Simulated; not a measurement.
One change: `O[SiH]1C[SiH2]1` becomes `O[Si]1(S)C[SiH2]1`.

PBE0-D4/def2-TZVP geometries, multiplicity 1. Each molecule was computed in one conformer, which needn't be the lowest.

| property | `O[SiH]1C[SiH2]1` |
| --- | --- |
| HOMO–LUMO gap (ωB97M-V/def2-TZVPP) / eV | 9.10 |
| HOMO–LUMO gap (PBE0/def2-TZVPP) / eV | 5.21 |
| ideal-gas entropy at 298 K and 1 bar (rigid rotor, harmonic PBE0-D4/def2-TZVP) / J/(mol·K) | 320 |
| HOMO energy (B3LYP/def2-TZVPP) / eV | -6.00 |
| size of the dipole moment (PBE/def2-TZVPP) / D | 2.26 |
| LUMO energy (ωB97M-V/def2-TZVPP) / eV | 0.91 |

Q: What does the change do to each property? (Best estimate.)

A: The calculation gave: 
```
                                                                                  property  `O[Si]1(S)C[SiH2]1`  shift
                                                   HOMO–LUMO gap (ωB97M-V/def2-TZVPP) / eV                 9.97   0.87
                                                      HOMO–LUMO gap (PBE0/def2-TZVPP) / eV                 6.26   1.05
ideal-gas entropy at 298 K and 1 bar (rigid rotor, harmonic PBE0-D4/def2-TZVP) / J/(mol·K)                  367     47
                                                       HOMO energy (B3LYP/def2-TZVPP) / eV                -6.41  -0.41
                                            size of the dipole moment (PBE/def2-TZVPP) / D                 0.81  -1.45
                                                     LUMO energy (ωB97M-V/def2-TZVPP) / eV                 1.38   0.47
```

With PBE0 the HOMO falls by 0.41 eV and the LUMO rises by 0.64 eV, so the gap widens by about 1.05 eV. PBE moves the HOMO by -0.34 eV and ωB97M-V by -0.39 eV. The zero-point energy changes by 3.4 kJ/mol with +3 modes. Dipoles are sizes alone; their direction can turn.

B3LYP here is the variant with VWN-RPA as its local correlation; programs differ in this.

Wall times of runs on species here (10 to 11 atoms): PBE0-D4/def2-TZVPP single point (2 runs), 3.5 to 3.8 s each; B97M-V/def2-TZVPP single point (2 runs), 11 to 12 s each; wB97M-V/def2-TZVPP single point (2 runs), 14 s each; PBE0-D4/def2-TZVP relaxation (2 runs), 34 s to 2.3 min each; PBE0-D4/def2-TZVP vibrational analysis (2 runs), 2.3 to 2.9 min each. They ran on 2 to 4 threads of Arm Neoverse V2. The hosts were shared, and the program was a development build.
